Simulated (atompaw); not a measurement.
**Scattering properties, PAW (atompaw) potential for U (Z = 92)**

- Element: uranium (U)
- Generator: atompaw 4.2.0.5
- Type: PAW
- Functional: PBE
- Relativity: scalar-relativistic
- Frozen core: [Xe] 4f14 5d10
- Valence charge: 14
- Reference configuration: 5f3 6s2 6p6 6d1 7s0 7p0 (charge +2)
- Partial waves: 6s (bound): rc 1.80 bohr; 7s (bound, empty): rc 2.35 bohr; 6p (bound): rc 1.95 bohr; 7p (bound, empty): rc 3.00 bohr; 6d (bound): rc 3.00 bohr; 6d channel at -0.4 Ry: rc 3.00 bohr; 5f (bound): rc 3.00 bohr; 5f channel at -0.65 Ry: rc 3.00 bohr
- Local potential: troulliermartins scheme with l = 4 at 0 Ry, radius 2.95 bohr
- Core correction: smooth core density matched at 2.45 bohr
- Augmentation charge: besselshape compensation charge, radius 2.35 bohr; PAW radius 3.00 bohr; waves and projectors: custom rrkj vanderbiltortho

The phase is arctan(r·u′/u) with u = r·R(r), unwrapped; energies in Ry, scanned from -6 to 5 Ry. A pole is an energy at which the radial function vanishes at the test radius. The pseudo phase is shifted by a multiple of π to meet the all-electron one at the reference energy, and phase errors are pseudo minus all-electron; the curves can meet again beyond the range given. Levels narrower than the energy grid can be missing from the lists of poles.

| channel | radius (bohr) | reference energy (Ry) | poles, all-electron | poles, pseudo | unbroken range about the reference energy with phases within 0.05 rad | phase error 1 Ry above the reference energy (rad) |
| --- | --- | --- | --- | --- | --- | --- |
| s | 3.01 | -1.10 | -4.42, 1.56 | -4.42, 1.51, 4.36 | below 2.9 | -0.000 |
| p | 3.01 | -0.74 | -2.43, 3.37 | -2.43, 2.75 | below 2.8 | +0.015 |
| d | 3.01 | -1.04 | -0.08 | -0.08, 4.79 | below 1.9 | -0.000 |
| f | 3.01 | -1.20 | -1.09, 3.00 | -1.09, 1.99 | below 0.4 | -0.002 |

Phases in the s channel:

```tsv
E (Ry)	all-electron	pseudo
-6.00	1.398	1.398
-5.52	1.381	1.381
-5.04	1.348	1.348
-4.56	0.638	0.640
-4.08	-1.730	-1.730
-3.60	-1.779	-1.779
-3.12	-1.819	-1.819
-2.64	-1.870	-1.870
-2.16	-1.952	-1.952
-1.68	-2.114	-2.114
-1.20	-2.559	-2.559
-0.72	-3.686	-3.686
-0.24	-4.310	-4.310
0.24	-4.518	-4.519
0.72	-4.617	-4.619
1.20	-4.678	-4.681
1.68	-4.722	-4.728
2.16	-4.760	-4.771
2.64	-4.796	-4.825
3.12	-4.836	-4.931
3.60	-4.888	-6.236
4.08	-4.967	-7.773
4.56	-5.123	-7.891
```

Run time: the atompaw run behind this needed 23 s on one thread (processor not recorded).
